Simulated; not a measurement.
All-electron atom: Sb in [Kr] 4d10 5s2 5p(up 2.25, down 0.75) (fractional occupations, a model configuration). Calculated with a radial shooting solver on a logarithmic mesh with Libxc functionals: scalar-relativistic Kohn-Sham, LDA (Slater exchange, Perdew-Wang correlation), spin-polarised, spherical densities, finite nucleus; Fermi nuclear charge, rms radius 4.6802 fm.

Radial electron density D(r) = 4 pi r^2 rho(r):

| r (bohr) | D(r) (e/bohr) | spin D(r) |
|---|---|---|
| 0.00491 | 21.66 | -0.0000539 |
| 0.005717 | 26.45 | -0.0000484 |
| 0.006602 | 31.57 | -0.0000299 |
| 0.007625 | 37.18 | 0.0000109 |
| 0.008876 | 43.42 | 0.0000949 |
| 0.01025 | 49.38 | 0.000237 |
| 0.01184 | 55.00 | 0.000473 |
| 0.01367 | 59.87 | 0.000852 |
| 0.01592 | 63.68 | 0.00148 |
| 0.01838 | 65.64 | 0.00237 |
| 0.02123 | 65.77 | 0.00366 |
| 0.02471 | 64.10 | 0.00557 |
| 0.02854 | 61.40 | 0.00797 |
| 0.03296 | 58.66 | 0.0110 |
| 0.03837 | 57.16 | 0.0146 |
| 0.04432 | 58.33 | 0.0181 |
| 0.05118 | 62.62 | 0.0210 |
| 0.05911 | 69.53 | 0.0224 |
| 0.06881 | 77.66 | 0.0210 |
| 0.07947 | 83.34 | 0.0164 |
| 0.09178 | 84.48 | 0.00901 |
| 0.1068 | 79.73 | 0.000401 |
| 0.1234 | 71.34 | -0.00469 |
| 0.1425 | 63.08 | -0.00269 |
| 0.1659 | 59.07 | 0.00909 |
| 0.1916 | 61.35 | 0.0262 |
| 0.2213 | 66.89 | 0.0404 |
| 0.2555 | 70.11 | 0.0422 |
| 0.2975 | 65.64 | 0.0270 |
| 0.3436 | 53.53 | 0.00678 |
| 0.3968 | 38.44 | 0.000361 |
| 0.4619 | 26.25 | 0.0240 |
| 0.5335 | 21.83 | 0.0674 |
| 0.6161 | 22.86 | 0.101 |
| 0.7172 | 24.95 | 0.0920 |
| 0.8283 | 24.19 | 0.0417 |
| 0.9566 | 20.23 | -0.00934 |
| 1.105 | 14.80 | -0.00634 |
| 1.286 | 9.662 | 0.0907 |
| 1.485 | 6.345 | 0.258 |
| 1.715 | 4.436 | 0.446 |
| 1.997 | 3.332 | 0.600 |
| 2.306 | 2.628 | 0.654 |
| 2.663 | 2.003 | 0.610 |
| 3.101 | 1.384 | 0.484 |
| 3.581 | 0.8805 | 0.336 |
| 4.136 | 0.5006 | 0.202 |
| 4.776 | 0.2513 | 0.104 |
| 5.56 | 0.1044 | 0.0428 |
| 6.421 | 0.03863 | 0.0152 |
| 7.416 | 0.01194 | 0.00432 |
| 8.633 | 0.002770 | 0.000878 |
| 9.97 | 0.0005474 | 0.000143 |

D(r) has 4 maxima, at r = 0.0199, 0.0882, 0.256, 0.746 bohr, and minima at 0.0390, 0.169, 0.551 bohr, inside which lie 1.99, 11.20, 29.03 electrons.

Run time: the run behind this took 0.2 s (wall time) on one thread (processor not recorded).
